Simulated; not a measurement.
Reaction (formal exchange of groups at the Se–Sn bond): `C[Se][SnH]([Cl])[Cl]` + `[F][GaH][F]` → `C[Se][Ga]([F])[F]` + `[Cl][SnH2][Cl]`

Calculated with an electronic-structure code (gas phase, PBE0-D4/def2-TZVP geometries, no zero-point term in ΔE). CCSD(T)/CBS adds triple-zeta CCSD(T) − MP2 to the extrapolated MP2 energy (def2 sets, frozen cores). Functionals use def2-TZVPP. def2 core potentials past Kr. For Ga, Se, Sn outer-core shells are correlated without core-valence functions, which leaves a few kJ/mol of doubt a bond. Scalar relativity is left out up to krypton. One conformer a species, not always the lowest.

Problem. Is it downhill or uphill in electronic energy at CCSD(T)/CBS, and by how much? (An estimate is asked.)

Solution. The calculation gave: Downhill: ΔE = -4.0 kJ/mol.

Problem. What do these levels give: PBE-D4, r2SCAN-D4, r2SCAN0-D4, CCSD/def2-SVP, MP2/def2-TZVPP, CCSD(T)/def2-TZVPP? (An estimate is asked.)

Solution. The calculation gave: PBE-D4 -6.4, r2SCAN-D4 -9.7, r2SCAN0-D4 -11.0, CCSD/def2-SVP -13.5, MP2/def2-TZVPP -6.4, CCSD(T)/def2-TZVPP -13.4 kJ/mol.

Largest T1 diagnostic among the species: 0.015.

From BLYP to BHLYP (50 % exact exchange), in def2-TZVPP and without D4, ΔE moves by −3.3 kJ/mol. Leaving LDA and LC-ωPBE aside and taking each functional with its dispersion term where it has one, the values, not all of them listed here, spread over 7.9 kJ/mol, from PBE-QIDH to BLYP-D4.

Wall-clock times of runs on species here (4 to 9 atoms): BLYP-D4/def2-TZVPP single point (4 runs), 0.6 to 4.9 s each on 2 to 4 threads; PBE0-D4/def2-TZVP vibrational analysis (4 runs), 9 s to 3 min each on 2 to 4 threads, plus one NVIDIA H100 GPU for one of the runs. They ran on various AMD EPYC and Arm Neoverse processors (where recorded). Some hosts and some GPUs were shared, so the times are rough. The program was a development build.
